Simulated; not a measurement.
The numbers below are computed, except where a source is named.
Md37+, configuration [Kr] 4d10 4f14 5s2 5p2 (the NIST ground configuration).

Level of theory: scalar-relativistic Kohn-Sham, r2SCAN, spin-polarised, spherical densities, finite nucleus; open shells are filled with parallel spins first (spin-orbit coupling, left out, can overturn this in heavy ions); meta-GGA in the generalised Kohn-Sham scheme; Fermi nuclear charge, rms radius 5.89 fm (estimated from 0.836 A^(1/3) + 0.57 fm) (a radial shooting solver on a logarithmic mesh with Libxc functionals).

Energy parts (hartree):
part                       energy
total                 -34944.5718
kinetic                43082.5301
electron-nucleus      -87232.2430
Hartree                 9715.6852
exchange-correlation    -510.5441

Orbitals (lengths in bohr, moments of r in powers of bohr):
| orbital | occ. | eigenvalue (hartree) | <r^2> | <r> |
|---|---|---|---|---|
| 1s up | 1 | -5424.984 | 0.0001987 | 0.01181 |
| 1s down | 1 | -5424.932 | 0.0001987 | 0.01181 |
| 2s up | 1 | -1090.882 | 0.002928 | 0.04948 |
| 2s down | 1 | -1090.869 | 0.002928 | 0.04948 |
| 2p up | 3 | -881.7473 | 0.002772 | 0.04749 |
| 2p down | 3 | -881.7170 | 0.002772 | 0.04749 |
| 3s up | 1 | -316.8521 | 0.01874 | 0.1278 |
| 3s down | 1 | -316.8328 | 0.01874 | 0.1278 |
| 3p up | 3 | -259.7678 | 0.02094 | 0.1342 |
| 3p down | 3 | -259.7452 | 0.02094 | 0.1342 |
| 3d up | 5 | -217.3035 | 0.01760 | 0.1228 |
| 3d down | 5 | -217.2784 | 0.01760 | 0.1228 |
| 4s up | 1 | -116.3631 | 0.08362 | 0.2723 |
| 4s down | 1 | -116.3151 | 0.08363 | 0.2724 |
| 4p up | 3 | -97.50972 | 0.09936 | 0.2960 |
| 4p down | 3 | -97.46507 | 0.09928 | 0.2959 |
| 4d up | 5 | -81.08310 | 0.1057 | 0.3037 |
| 4d down | 5 | -81.03095 | 0.1055 | 0.3034 |
| 4f up | 7 | -64.81852 | 0.09614 | 0.2891 |
| 4f down | 7 | -64.76369 | 0.09583 | 0.2888 |
| 5s up | 1 | -56.41371 | 0.2969 | 0.5163 |
| 5s down | 1 | -56.05689 | 0.2951 | 0.5146 |
| 5p up | 2 | -49.35241 | 0.3530 | 0.5622 |
| 5p down | 0 | -48.96925 | 0.3526 | 0.5617 |

The highest occupied level is 5p up at -1342.9 eV. The electron density at the nucleus is 1.496e+07 e/bohr^3 (large components only). Summed over all electrons, <r^2> = 4.823 bohr^2, which gives a Langevin (diamagnetic) susceptibility term of -3.82 x 10^-6 cm^3/mol. The spin density at the nucleus is -228.5 e/bohr^3 (1s -79.9, 2s 42.2, 3s 59.3, 4s 57.9, 5s -308.1). For comparison, the ionisation energy in NIST's Atomic Spectra Database is 1430 eV (theoretical). In exact Kohn-Sham theory the highest level is minus the ionisation energy, but local and semilocal functionals leave it too shallow, through self-interaction and a potential that decays too fast; potentials with the right tail come closer. The density falls to 0.001 e/bohr^3 at r = 1.22 bohr. Spin moment in Bohr magnetons: 2.

Run time: the run behind this took 0.31 s of wall time on one thread (processor not recorded).
